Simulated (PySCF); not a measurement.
# Po⁶⁷⁺ (polonium, charge +67): UHF calculation

Configuration: [Ne] 3s2 3p5, 2P determinant. Calculation: PySCF 2.14, in an uncontracted even-tempered set (16 s from 20 bohr⁻², ratio 2.5; 10 p from 26 bohr⁻², ratio 2.5; 4 d from 110 bohr⁻², ratio 2.7; 4 f from 160 bohr⁻², ratio 2.7); no relativity, point nucleus.

- Total energy: -15511.371781 hartree
- One-electron energy: -16805.4618 hartree
- Hartree (Coulomb) energy: 1472.7206 hartree
- Exchange energy: -178.6306 hartree
- Kinetic energy: 15514.00684 hartree
- ⟨S²⟩: 0.7503
- ⟨L²⟩: 2.001
- Sum of ⟨r⟩: 1.752 bohr
- Sum of ⟨r²⟩: 0.2751 bohr²
- Traceless quadrupole moment −½Σ⟨3z² − r²⟩ along its main axis: 0.0129 e·bohr²

```csv
shell,electrons,mean orbital energy (eV),spread (eV),"rms radius, mean of both spins (bohr)"
1s α,1,-89154.9,0,0.0208
1s β,1,-89146.5,0,0.0208
2s α,1,-19573.0,0,0.0808
2s β,1,-19567.5,0,0.0808
2p α,3,-19093.7,12.064,0.0693
2p β,3,-19084.1,8.449,0.0693
3s α,1,-7996.0,0,0.189
3s β,1,-7966.1,0,0.189
3p α,3,-7792.7,18.215,0.179
3p β,2,-7778.2,0,0.179
```

A non-relativistic calculation at this Z misses sizeable relativistic shifts. Spin-orbit coupling, absent here, splits the open shell strongly.

Spin-orbit constants ζ (cm⁻¹) from the X2C one-electron operator on these orbitals (non-relativistic here): bare nucleus, nucleus screened by l(l+1)(2l+1)/3 electrons, and screened by the Breit-Pauli mean field of the electrons.

```tsv
shell	bare	screened nucleus	mean field
2p	8352000	8153000	8057000
3p	2070000	2020000	1997000
```

To first order the Landé constant is A = -1997000 cm⁻¹, so the lowest level has J = 3/2 and lies 124 eV below the centre of the term. First order in ζ underestimates the shift of the j = l − 1/2 level at high Z.
